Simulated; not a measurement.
Values are calculated unless marked as measured or tabulated.
Species: Gd4+. Configuration: [Xe] 4f6 (the NIST ground configuration).

Code: a radial shooting solver on a logarithmic mesh with Libxc functionals. Model: Dirac Kohn-Sham, PBE, spin-unpolarised, spherical densities, point nucleus; open shells fill j = l - 1/2 first.

Energy parts (hartree):
total: -11277.1865
kinetic: 12300.2335
electron-nucleus: -27605.3785
Hartree: 4276.2896
exchange-correlation: -248.3311

Orbitals (lengths in bohr, moments of r in powers of bohr; r(90%) holds 90 % of the orbital's charge):
\begin{tabular}{lrrrrrr}
orbital & occ. & eigenvalue (hartree) & <r> & <1/r> & r(90%) & <r^2> \\ \hline
1s1/2 & 2 & -1841.049 & 0.02190 & 71.68 & 0.0396 & 0.0006547 \\
2s1/2 & 2 & -305.2438 & 0.09274 & 17.10 & 0.144 & 0.01022 \\
2p1/2 & 2 & -289.8984 & 0.07746 & 17.07 & 0.128 & 0.007418 \\
2p3/2 & 4 & -264.3275 & 0.08430 & 15.09 & 0.137 & 0.008652 \\
3s1/2 & 2 & -69.01858 & 0.2440 & 6.231 & 0.358 & 0.06815 \\
3p1/2 & 2 & -62.37497 & 0.2336 & 6.145 & 0.351 & 0.06350 \\
3p3/2 & 4 & -57.13024 & 0.2467 & 5.643 & 0.369 & 0.07057 \\
3d3/2 & 4 & -45.66876 & 0.2188 & 5.520 & 0.341 & 0.05635 \\
3d5/2 & 6 & -44.52654 & 0.2228 & 5.395 & 0.347 & 0.05832 \\
4s1/2 & 2 & -15.26071 & 0.5519 & 2.609 & 0.793 & 0.3439 \\
4p1/2 & 2 & -12.67228 & 0.5636 & 2.504 & 0.820 & 0.3614 \\
4p3/2 & 4 & -11.49894 & 0.5927 & 2.334 & 0.861 & 0.3995 \\
4d3/2 & 4 & -7.23358 & 0.6268 & 2.120 & 0.940 & 0.4554 \\
4d5/2 & 6 & -7.02032 & 0.6370 & 2.078 & 0.955 & 0.4702 \\
4f5/2 & 6 & -1.97652 & 0.7984 & 1.598 & 1.33 & 0.8016 \\
4f7/2 & 0 & -1.94634 & 0.8067 & 1.582 & 1.35 & 0.8189 \\
5s1/2 & 2 & -3.34257 & 1.294 & 1.033 & 1.85 & 1.874 \\
5p1/2 & 2 & -2.59347 & 1.420 & 0.9304 & 2.05 & 2.270 \\
5p3/2 & 4 & -2.41088 & 1.496 & 0.8743 & 2.16 & 2.516 \\
\end{tabular}

The highest occupied level is 4f5/2 at -53.784 eV. The density falls to 0.001 e/bohr^3 at r = 3.10 bohr. Summed over all electrons, <r^2> = 32.00 bohr^2, which gives a Langevin (diamagnetic) susceptibility term of -25.3 x 10^-6 cm^3/mol.

Cost: the run behind this took 0.21 s on one thread (processor not recorded).
